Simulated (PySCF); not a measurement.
## Successive ionisation energies of berkelium

Calculated with PySCF 2.14, two-component X2C-1e (Gaussian nucleus, no Breit or QED terms), each ion in its own even-tempered basis; GMP2 freezes the deep shells of the larger ions and drops the highest virtual spinors; eV.

```csv
ion,configuration,GHF (spin-free),GHF (screened spin-orbit),GMP2 (screened spin-orbit),NIST,kind
Bk⁷⁵⁺,[Ar] 3d4,9747.7,9889.1,9890.0,9880 ± 100,theoretical
Bk⁷⁶⁺,[Ar] 3d3,9941.7,10080.5,10081.3,10070 ± 110,theoretical
Bk⁷⁷⁺,[Ar] 3d2,10137.2,10290.7,10290.6,10280 ± 120,theoretical
Bk⁷⁸⁺,[Ar] 3d1,10321.7,10484.8,10484.6,10480 ± 120,theoretical
Bk⁷⁹⁺,[Ar],11384.3,11032.3,11033.5,11020 ± 140,theoretical
Bk⁸⁰⁺,[Ne] 3s2 3p5,11550.7,11200.2,11201.5,11190 ± 150,theoretical
Bk⁸¹⁺,[Ne] 3s2 3p4,11717.9,11383.6,11384.4,11380 ± 160,theoretical
Bk⁸²⁺,[Ne] 3s2 3p3,11941.5,11553.7,11554.5,11550 ± 170,theoretical
Bk⁸³⁺,[Ne] 3s2 3p2,12110.8,13110.5,13112.3,13090 ± 190,theoretical
Bk⁸⁴⁺,[Ne] 3s2 3p1,12281.5,13317.6,13317.3,13300 ± 200,theoretical
Bk⁸⁵⁺,[Ne] 3s2,13738.3,13734.5,13738.6,13720 ± 220,theoretical
Bk⁸⁶⁺,[Ne] 3s1,13931.8,13928.0,13928.9,13910 ± 240,theoretical
```
